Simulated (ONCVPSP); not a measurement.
**How hard is this protactinium (Pa) ONCV potential?**

- Element: Pa
- Generator: ONCVPSP 4.0.1
- Type: optimised norm-conserving Vanderbilt (ONCV)
- Functional: PBE
- Relativity: scalar-relativistic
- Frozen core: [Xe] 4f14 5d10
- Valence charge: 13
- Reference configuration: 5f2 6s2 6p6 6d1 7s1 7p1
- Partial waves: 6s+7s: rc 2.90 bohr, ncon 4, nbas 7, qcut 4.8 1/bohr, 2 projectors; 6p+7p: rc 3.00 bohr, ncon 4, nbas 8, qcut 5 1/bohr, 2 projectors; 6d: rc 3.65 bohr, ncon 4, nbas 9, qcut 3.8 1/bohr, 1 projector; 5f: rc 1.75 bohr, ncon 4, nbas 8, qcut 10 1/bohr, 2 projectors, debl 2.8 Ha
- Local potential: polynomial inside 1.25 bohr (lpopt 5, dvloc0 -1 Ha)
- Core correction: none

Q: For each optimised wave give the share of its norm inside rc, the residual kinetic energy above qcut (Ha) and the cutoffs (Ha) for errors of 10, 1, 0.1 and 0.01 mHa per electron.

A:

```
         wave  norm inside rc  residual KE  10 mHa  1 mHa  0.1 mHa  0.01 mHa
           6s           0.991      1.1e-07     2.4    6.1      8.0       9.2
           7s           0.186      9.2e-07     2.3    6.6      8.6      10.2
           6p           0.951      2.8e-08     3.4    4.4      6.4       9.2
           7p           0.050      5.9e-08     2.4    3.6      6.1       9.1
           6d           0.701      4.1e-07     3.2    4.5      5.4       6.3
           5f           0.679      6.8e-07    30.9   37.2     42.0      46.0
f projector 2           0.125      6.5e-06    32.8   39.7     44.9      49.2
```

The occupied waves need 37 Ha and 42 Ha for 1 and 0.1 mHa. Note: ghosts flagged at negative energy: s at -170.1 eV, p at -47.7 eV, d at -9.7 eV; no localised positive-energy state flagged. A true bound ghost makes a file unfit for plane-wave use. 1 of 4 tests not solved or not reliable.

The ONCVPSP run behind this took 5.9 s on one thread (processor not recorded).
